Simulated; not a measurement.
Reactions of C₄H₅ClO, SMILES `CC(=C=O)CCl`.

Program: an electronic-structure code. Geometries: PBE0-D4/def2-TZVP. ΔE: electronic, gas phase. CCSD(T)/CBS is the MP2 limit (def2-TZVPP, def2-QZVPP) plus CCSD(T) − MP2 in def2-TZVPP, frozen cores. This one scheme is used for every species, atoms too. DFT in def2-TZVPP. B3LYP here is the variant with VWN-RPA as its local correlation; programs differ in this. Open shells (•) are unrestricted, without spin–orbit coupling. Spin–orbit coupling would lower the free atoms: a little for C, Cl, O. def2 core potentials past Kr. Bonds to Te are less sure, by a few kJ/mol each and by 10 to 20 or more in all where they break to atoms, as the def2 sets lack core-valence functions. One conformer a species, not always the lowest.

```tsv
reaction	B3LYP-D4 (kcal/mol)	B2PLYP (kcal/mol)	CCSD(T)/CBS(def2) (kcal/mol)
`CC(=C=O)CCl` → `OC1=C(CCl)C1`	43.3	43.1	40.5
`CC(=C=O)CCl` + NH₃ → `CC(N)=C=O` + `CCl`	12.7	12.8	14.0
`CC(=C=O)CCl` + `[SiH3][TeH]` → `[SiH3][Te]CCl` + `CC=C=O`	4.7	4.7	3.6
`CC(=C=O)CCl` → 4 C• + Cl• + 5 H• + O•	1102.1	1092.3	1098.4
`CC(=C=O)CCl` → `C=C(C)C(=O)Cl`	-10.6	-10.3	-11.7
`CC(=C=O)CCl` → `ClC1=CCOC1`	8.7	8.6	4.1
`CC(=C=O)CCl` → `CC(Cl)=C=O` + `[CH2]` (triplet)	109.5	108.9	111.3
`CC(=C=O)CCl` + H–F → `FCCl` + `CC=C=O`	11.0	10.8	14.3
`CC(=C=O)CCl` + HCl → `CC(Cl)=C=O` + `CCl`	12.6	12.5	13.4
```

Largest T1 diagnostic: 0.015, for `CC=C=O`.

Wall times of runs on species here (2 to 11 atoms): PBE0-D4/def2-TZVPP single point (15 runs), 0.15 to 3.8 s each; CCSD(T)/def2-QZVPP single point (6 runs), 0.75 to 28 s each; MP2/def2-QZVPP single point (9 runs), 9 to 33 s each; CCSD(T)/def2-TZVPP single point (15 runs), 0.25 s to 4.4 min each. They ran on 2 to 4 threads of various AMD EPYC and Arm Neoverse processors (where recorded). Some hosts were shared, and the program was a development build.
